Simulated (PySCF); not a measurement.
C₆H₄F₄.
Numbering: `[F:1][C:2]([F:3])=[C:4]([F:5])[C@@:6]1([F:7])[C@@H:8]2[CH2:9][C@H:10]12` (hydrogens: H11 on C8; H12, H13 on C9; H14 on C10)

Structure optimised with GFN2-xTB, isolated species.

(1) Give the optimised bond lengths and angles.

Answers

(1) 
```tsv
bond	length (pm)
F1–C2	132.5
C2–F3	131.8
C2=C4	133.1
C4–F5	134.9
C4–C6	148.2
C6–F7	137.0
C6–C8, C6–C10	149.6
C8–C9, C9–C10	149.8
C8–C10	149.2
C8–H11, C10–H14	106.8
C9–H12	108.2
C9–H13	108.2
```

Bonds in one row agree within 1 pm and their mean is given. A selection of angles:
```tsv
angle	degrees
F1–C2–F3	110.7
F1–C2–C4	124.0
F3–C2–C4	125.3
C2–C4–F5	118.1
C2–C4–C6	128.0
F5–C4–C6	113.8
C4–C6–F7	111.5
C4–C6–C8	119.3
F7–C6–C8	119.1
C8–C6–C10	59.8
C6–C8–C9	96.1
C6–C8–C10	60.1
C9–C8–C10	60.1
C8–C9–C10	59.7
```

Dihedral angles: F1–C2–C4–F5 0° (synperiplanar); C2–C4–C6–F7 -1° (synperiplanar); C4–C6–C8–C9 159° (antiperiplanar); C6–C8–C9–C10 -50° (synclinal); C8–C9–C10–C6 50° (synclinal); C4–C6–C10–C9 -159° (antiperiplanar); C6–C8–C10–C9 118° (anticlinal).

Of the pairs four or more bonds apart, F7···H13 is among the closest relative to their van der Waals radii: 2.38 Å, 89 % of the sum of Bondi's values. The 3-membered ring C8–C9–C10 has internal angles of 59.7° to 60.1°. The 3-membered ring C6–C8–C10 has internal angles of 59.8° to 60.1°. The 7 C–C bonds span 1.331 Å (C2=C4, drawn double) to 1.498 Å (C9–C10, drawn single), a spread of 0.167 Å. The C–F distances run from 1.318 Å (C2–F3, drawn single) to 1.370 Å (C6–F7, drawn single), a spread of 0.052 Å.

Point group: Cs (every atom within 0.08 Å of its image). Whether it is a minimum is left open (no frequencies). One conformer, not necessarily the lowest.

The numbers are calculated, not measured.

Time and hardware: the PBE0/pcSseg-1 NMR shielding run behind this (14 atoms in its input) took 23 s (wall time) on one thread of Arm Neoverse V2, with a peak memory of 0.85 GiB. The host was shared with other jobs.
